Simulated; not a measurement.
GaH2Ph (C6H7Ga), relaxed as a singlet with RKS PBE-D4/def2-SVP, starting from the GFN2-xTB geometry. Force threshold 0.02 eV/Å.

Another isomer (singlet) lies 1.08 eV lower at PBE0-D4/def2-TZVP; other spin states weren't run for this one.

Start:

```xyz
14

C    -0.725   -0.052    0.006
C     0.055   -1.014   -0.635
C     1.436   -0.921   -0.628
C     2.051    0.137    0.022
C     1.290    1.101    0.664
C    -0.091    1.006    0.655
Ga   -2.727   -0.181   -0.035
H    -3.451   -1.365   -0.796
H    -3.641    0.907    0.668
H    -0.439   -1.839   -1.143
H     2.035   -1.670   -1.128
H     3.129    0.211    0.027
H     1.775    1.925    1.168
H    -0.699    1.757    1.156
```

**Question.** Estimate the energy that the relaxation releases and the steps that it takes.

**Answer.** 2.6 kcal/mol, in 4 steps; 4.8 s on 4 threads of Intel Xeon on a shared host. No frequencies were taken in this run, so the end may be a saddle point.

**Question.** Does the start keep its bonding and symmetry?

**Answer.** By distances, no bond broke or formed. The bond that changes most is C1–Ga7, from 2.01 to 1.96 Å (atoms count from 1). Point group C2v at the start, C2v at the end, both within 0.05 Å.

**Question.** Predict the relaxed structure.

**Answer.** 
```xyz
14

C    -0.7713   -0.0506   -0.0087
C     0.0320   -1.0232   -0.6519
C     1.4322   -0.9336   -0.6362
C     2.0572    0.1354    0.0266
C     1.2812    1.1125    0.6719
C    -0.1186    1.0177    0.6529
Ga   -2.7288   -0.1795   -0.0364
H    -3.4071   -1.3929   -0.7936
H    -3.5842    0.9316    0.6979
H    -0.4457   -1.8677   -1.1758
H     2.0409   -1.6993   -1.1421
H     3.1559    0.2077    0.0404
H     1.7717    1.9505    1.1913
H    -0.7155    1.7914    1.1637
```
Bond lengths: 6 × C–C 1.40 to 1.42 Å; 1 × C–Ga 1.96 Å; 5 × C–H 1.10 Å; 2 × Ga–H 1.58 Å.
